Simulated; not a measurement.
Results of a calculation; reference values are marked as such.
U+, configuration [Rn] 5f3 7s2 (the NIST ground configuration).

Level of theory: Dirac Kohn-Sham, BLYP, spin-unpolarised, spherical densities, finite nucleus; open shells fill j = l - 1/2 first; Fermi nuclear charge, rms radius 5.8571 fm (a radial shooting solver on a logarithmic mesh with Libxc functionals).

Energy parts (eV):
part                       energy
total                  -763715.00
kinetic                 933867.44
electron-nucleus      -1968843.91
Hartree                 284308.86
exchange-correlation    -13047.39

Orbitals (lengths in bohr, moments of r in powers of bohr; r(90%) holds 90 % of the orbital's charge):
| orbital | occ. | eigenvalue (eV) | r(90%) | <r^4> | <r^2> | <1/r> | small-component weight |
|---|---|---|---|---|---|---|---|
| 1s1/2 | 2 | -115661.7 | 0.0253 | 1.964e-07 | 0.0002621 | 122.4 | 1.27e-01 |
| 2s1/2 | 2 | -21608.86 | 0.0895 | 0.00002664 | 0.003860 | 30.96 | 3.00e-02 |
| 2p1/2 | 2 | -20860.64 | 0.0775 | 0.00001520 | 0.002656 | 30.95 | 3.02e-02 |
| 2p3/2 | 4 | -17033.02 | 0.0910 | 0.00002871 | 0.003821 | 22.79 | 2.55e-02 |
| 3s1/2 | 2 | -5459.539 | 0.217 | 0.0009472 | 0.02497 | 11.27 | 1.03e-02 |
| 3p1/2 | 2 | -5114.056 | 0.209 | 0.0008019 | 0.02241 | 11.19 | 1.03e-02 |
| 3p3/2 | 4 | -4232.247 | 0.235 | 0.001274 | 0.02853 | 9.030 | 8.89e-03 |
| 3d3/2 | 4 | -3676.229 | 0.210 | 0.0008069 | 0.02141 | 8.934 | 8.79e-03 |
| 3d5/2 | 6 | -3497.239 | 0.217 | 0.0009214 | 0.02304 | 8.498 | 8.44e-03 |
| 4s1/2 | 2 | -1395.542 | 0.459 | 0.01925 | 0.1159 | 4.831 | 3.73e-03 |
| 4p1/2 | 2 | -1238.892 | 0.462 | 0.01957 | 0.1155 | 4.725 | 3.64e-03 |
| 4p3/2 | 4 | -1008.999 | 0.513 | 0.02985 | 0.1431 | 3.982 | 3.11e-03 |
| 4d3/2 | 4 | -757.1183 | 0.521 | 0.03137 | 0.1425 | 3.802 | 2.90e-03 |
| 4d5/2 | 6 | -714.8242 | 0.537 | 0.03526 | 0.1513 | 3.649 | 2.77e-03 |
| 4f5/2 | 6 | -383.8249 | 0.546 | 0.03778 | 0.1453 | 3.382 | 2.43e-03 |
| 4f7/2 | 8 | -372.8091 | 0.554 | 0.04000 | 0.1496 | 3.325 | 2.38e-03 |
| 5s1/2 | 2 | -315.0585 | 0.943 | 0.3495 | 0.4991 | 2.143 | 1.20e-03 |
| 5p1/2 | 2 | -254.1031 | 0.989 | 0.4203 | 0.5424 | 2.032 | 1.11e-03 |
| 5p3/2 | 4 | -199.7142 | 1.10 | 0.6478 | 0.6729 | 1.757 | 9.24e-04 |
| 5d3/2 | 4 | -110.0710 | 1.27 | 1.113 | 0.8573 | 1.533 | 7.31e-04 |
| 5d5/2 | 6 | -102.0157 | 1.31 | 1.267 | 0.9141 | 1.476 | 6.91e-04 |
| 5f5/2 | 3 | -10.5844 | 2.37 | 15.69 | 2.621 | 0.9264 | 2.97e-04 |
| 5f7/2 | 0 | -9.7457 | 2.45 | 18.31 | 2.802 | 0.9004 | 2.82e-04 |
| 6s1/2 | 2 | -54.5506 | 2.09 | 8.443 | 2.426 | 0.9036 | 2.91e-04 |
| 6p1/2 | 2 | -36.9121 | 2.37 | 13.75 | 3.047 | 0.8001 | 2.33e-04 |
| 6p3/2 | 4 | -27.9649 | 2.72 | 23.70 | 3.980 | 0.6859 | 1.79e-04 |
| 7s1/2 | 2 | -9.7853 | 5.32 | 344.4 | 15.35 | 0.3399 | 4.64e-05 |

The highest occupied level is 7s1/2 at -9.785 eV. The density falls to 0.001 e/bohr^3 at r = 4.99 bohr. Summed over all electrons, <r^2> = 84.16 bohr^2, which gives a Langevin (diamagnetic) susceptibility term of -66.7 x 10^-6 cm^3/mol.

Timing: the calculation behind this took 0.18 s of wall time on one thread (processor not recorded).
